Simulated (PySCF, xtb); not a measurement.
Ga(F)(Cl)2(OH2) (Cl2FGaH2O), SMILES O.[Ga]([Cl])([F])[Cl] (of its parts, which are bonded in the computed structure), neutral, multiplicity 1.

GFN2-xTB (xtb) at its own geometry gives an orbital gap of 4.97 eV and a dipole moment of 4.02 D.

Geometry: B3LYP-D3(BJ)/def2-SVP. The structure was generated by enumeration; whether it is a known compound was not checked.

What does PBE/def2-TZVP (PySCF) give? (An estimate is asked for; the answer gives what the named calculation found.)

gap 5.47 eV (levels -7.59 and -2.12 eV), dipole 4.23 D.
